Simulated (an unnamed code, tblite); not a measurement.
Cost and result up the ladder for Cu(THT)(vinyl) (C₆H₁₁CuS) (19 atoms). The state is a singlet with charge 0. Geometry: PBE-D4/def2-SVP.

Cartesian coordinates in Å:
```
Cu -1.1508 0.4363 0.9511
S -0.7347 0.7290 -1.2359
C -0.3105 -1.0326 -1.7083
C 1.2138 -1.0845 -1.8716
C 1.8207 -0.0611 -0.9037
C 1.0488 1.2372 -1.1240
H -0.8612 -1.2842 -2.6352
H -0.6722 -1.6828 -0.8887
H 1.5900 -2.1116 -1.6863
H 1.4898 -0.8175 -2.9144
H 1.6795 -0.3953 0.1472
H 2.9078 0.0838 -1.0736
H 1.1399 1.9661 -0.2964
H 1.3237 1.7327 -2.0780
C -1.4455 0.1705 2.7921
C -2.4644 0.7041 3.5055
H -0.7468 -0.4680 3.3762
H -3.2315 1.3595 3.0525
H -2.5963 0.5184 4.5914
```

The unnamed code on 4 threads of INTEL XEON PLATINUM 8581C on a shared host; xTB runs through tblite. Times are rough, summed over both states, and most runs start from the orbitals of an earlier one. PBE0-D4/def2-TZVP serves as the yardstick here, not as an exact answer. The other state is a triplet at its own geometry.

The xTB rows come from tblite. HSE06 is defined as in plane-wave codes, on full-range PBE exchange. At PBE0-D4/def2-TZVP a singlet of charge 0 lies 2.33 eV below the triplet, each at its own geometry.

Run but left out: HF/STO-3G, BHLYP-D4/def2-TZVP (singlet: restricted singlet, unstable in another Hartree–Fock run and untested here).

xTB has no spin-polarisation term.

| level | functions | wall time | triplet − singlet (eV) | difference from PBE0-D4/def2-TZVP (eV) |
| --- | --- | --- | --- | --- |
| GFN1-xTB | 64 | – | 3.07 | 0.74 |
| GFN2-xTB | 53 | – | 3.19 | 0.86 |
| PBE-D4/def2-TZVP | 334 | 12 s | 2.37 | 0.04 |
| r2SCAN-D4/def2-TZVP | 334 | 20 s | 2.15 | -0.18 |
| HSE06-D4/def2-TZVP | 334 | 24 s | 2.33 | 0.00 |
| PBE0-D4/def2-TZVP (with forces) | 334 | 29 s | 2.33 | 0.00 |

Hardware for the timed runs behind this: 4 threads of Intel Xeon Platinum 8581C. The machines were shared with other jobs. The unnamed code was a development build.
